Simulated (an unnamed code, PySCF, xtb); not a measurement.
Pulling on the Si1–H4 bond in C2H4Si (SMILES C#C[SiH3]) (multiplicity 1 held, fragments rigid). Energies count from the point at 1.479 Å.
Geometry at that point (charge 0, multiplicity 1):
```xyz
7

Si    -0.946    -0.078    -0.470
C      0.685     0.057     0.340
C      1.761     0.145     0.875
H     -1.054     0.950    -1.527
H     -1.085    -1.422    -1.069
H     -2.010     0.130     0.535
H      2.711     0.224     1.347
```

| level | energy at R = 4.731 Å (kcal/mol) | cost |
|---|---|---|
| GFN2-xTB | 100.65 | - |
| R-HF/3-21G | 175.31 | - |
| R-HF/6-31G* | 177.54 | - |
| U-HF/6-31G* | 75.27 | - |
| R-HF/cc-pV(T+d)Z | 171.07 | - |
| U-HF/cc-pV(T+d)Z | 75.53 | - |
| R-PBE/cc-pV(T+d)Z | 116.74 | ×1 |
| U-PBE/cc-pV(T+d)Z | 89.24 | - |
| R-r2SCAN/cc-pV(T+d)Z | 125.70 | ×2 |
| U-r2SCAN/cc-pV(T+d)Z | 90.37 | - |
| R-B3LYP/6-31G* | 130.54 | - |
| U-B3LYP/6-31G* | 93.23 | - |
| R-B3LYP/cc-pV(T+d)Z | 128.60 | ×0.9 |
| U-B3LYP/cc-pV(T+d)Z | 93.64 | - |
| R-wB97X-V/cc-pV(T+d)Z | 157.59 | ×2 |
| U-wB97X-V/cc-pV(T+d)Z | 96.08 | - |
| R-MP2/6-31G* | 117.49 | - |
| R-MP2/cc-pV(T+d)Z | 127.56 | - |
| U-MP2/cc-pV(T+d)Z | 95.39 | - |
| R-SCS-MP2/cc-pV(T+d)Z | 120.72 | - |
| U-SCS-MP2/cc-pV(T+d)Z | 98.80 | - |
| R-CCSD/cc-pV(T+d)Z | 106.43 | - |
| U-CCSD/cc-pV(T+d)Z | 94.78 | - |
| R-CCSD(T)/cc-pV(T+d)Z | 82.16 | ×10 |
| U-CCSD(T)/cc-pV(T+d)Z | 94.91 | - |
| CASSCF(2,2)/cc-pV(T+d)Z | 85.51 | - |
| SC-NEVPT2 on CASSCF(2,2)/cc-pV(T+d)Z | 90.94 | - |
| FIC-NEVPT4(SD) on CASSCF(2,2)/cc-pV(T+d)Z | 94.34 | - |
| FIC-MRCISD on CASSCF(2,2)/cc-pV(T+d)Z | 93.54 | - |
| FIC-MRCISD+Q on CASSCF(2,2)/cc-pV(T+d)Z | 94.89 | - |

The rows run from 75.27 (U-HF/6-31G*) to 177.54 kcal/mol (R-HF/6-31G*). In cc-pV(T+d)Z the value moves R-HF 171.07, R-MP2 127.56, R-CCSD 106.43, R-CCSD(T) 82.16, a shift of -88.92 from R-HF to R-CCSD(T). At this stretch coupled cluster on a closed-shell reference breaks down: R-CCSD ends too high and R-CCSD(T) too low (U-CCSD(T) gives 94.91, FIC-MRCISD+Q 94.89), which is a failure of the method and not the bond's true energy. The 4 U-functionals in cc-pV(T+d)Z without D3 or D4 span 6.85, from U-PBE to U-wB97X-V.

Restricted levels (R-, RO-) in cc, def2 and unpolarised 6-31G sets keep to the state of the molecule at rest. Unrestricted levels (U-) break spin symmetry where that is lower. Active spaces are followed from a long bond inwards. Curves can end on different states.

Correlated levels freeze the cores. Rows in 3-21G, 6-31G* carry no dispersion term and start afresh at each structure (6-31G* with six Cartesian d functions). MP2/6-31G* freezes PySCF's default core.

Doubts at one or more of the structures used: a restricted determinant that unrestricted orbitals would lower (R-HF/3-21G, R-HF/6-31G*, R-HF/cc-pV(T+d)Z, R-PBE/cc-pV(T+d)Z, R-r2SCAN/cc-pV(T+d)Z, R-B3LYP/6-31G*, R-B3LYP/cc-pV(T+d)Z, R-wB97X-V/cc-pV(T+d)Z, R-MP2/6-31G*, R-MP2/cc-pV(T+d)Z, R-SCS-MP2/cc-pV(T+d)Z, R-CCSD/cc-pV(T+d)Z, R-CCSD(T)/cc-pV(T+d)Z); a spin-contaminated determinant (U-HF/6-31G*, U-HF/cc-pV(T+d)Z, U-PBE/cc-pV(T+d)Z, U-r2SCAN/cc-pV(T+d)Z, U-B3LYP/6-31G*, U-B3LYP/cc-pV(T+d)Z, U-wB97X-V/cc-pV(T+d)Z, U-MP2/cc-pV(T+d)Z, U-SCS-MP2/cc-pV(T+d)Z, U-CCSD/cc-pV(T+d)Z, U-CCSD(T)/cc-pV(T+d)Z); other coupled-cluster roots lie near (R-CCSD/cc-pV(T+d)Z, R-CCSD(T)/cc-pV(T+d)Z); T1 above 0.05 (R-CCSD/cc-pV(T+d)Z, R-CCSD(T)/cc-pV(T+d)Z).

Run with the unnamed code (Gaussian basis) for Hartree–Fock, density functionals and correlated methods; PySCF for 3-21G rows, 6-31G* rows; xtb for the GFN methods. Values without a source in brackets are computed. The GFN methods have no spin term and hold the electronic entropy of 300 K.

Costs are rough ratios of core time to R-PBE/cc-pV(T+d)Z (about 4 s over the structures, on one shared machine); a dash marks a level with no comparable run of its own.

The unnamed code is a program for electronic structure.
